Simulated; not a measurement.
Reactions of `CC[Se]C=N`.

Program: an electronic-structure code. Geometries: PBE0-D4/def2-TZVP. ΔE: electronic, gas phase. CCSD(T)/CBS is the MP2 limit (def2-TZVPP, def2-QZVPP) plus CCSD(T) − MP2 in def2-TZVPP, frozen cores. This one scheme is used for every species. For Se outer-core shells are correlated without core-valence functions, which leaves a few kJ/mol of doubt a bond. Scalar relativity is left out up to krypton. Each species was taken in one conformer, which may not be the lowest.

```csv
reaction,MP2/CBS(def2) (kJ/mol),CCSD(T)/CBS(def2) (kJ/mol)
`CC[Se]C=N` + `C[SiH3]` → `CC[Se][SiH2]C` + `C=N`,-78,-78
`CC[Se]C=N` → `N=C[SeH]` + ethylene,133,118
`CC[Se]C=N` + `CB(O)O` → `CC[Se]B(O)O` + `CC=N`,-54,-54
`CC[Se]C=N` + `BF` → `CC[Se]BF` + `C=N`,-89,-93
`CC[Se]C=N` → `C=C([SeH])CN`,21,22
`CC[Se]C=N` → `C/N=C\[Se]C`,17,18
`CC[Se]C=N` + H₂Se → `N=C[SeH]` + `CC[SeH]`,15,14
`CC[Se]C=N` + H₂ → `CC[SeH]` + `C=N`,-20,-31
`CC[Se]C=N` + BH₃ → `B[Se]CC` + `C=N`,-116,-120
`CC[Se]C=N` + H₂O → `N=CO` + `CC[SeH]`,2,-5
```

Largest T1 diagnostic: 0.014, for `N=CO`.

Wall times of runs on species here: MP2/def2-QZVPP single point (10 runs), 6 to 46 s each. They ran on 2 to 4 threads of various AMD EPYC and Arm Neoverse processors (where recorded), plus one NVIDIA H100 GPU for 2 of the runs. Some shared hosts and GPUs; development build.
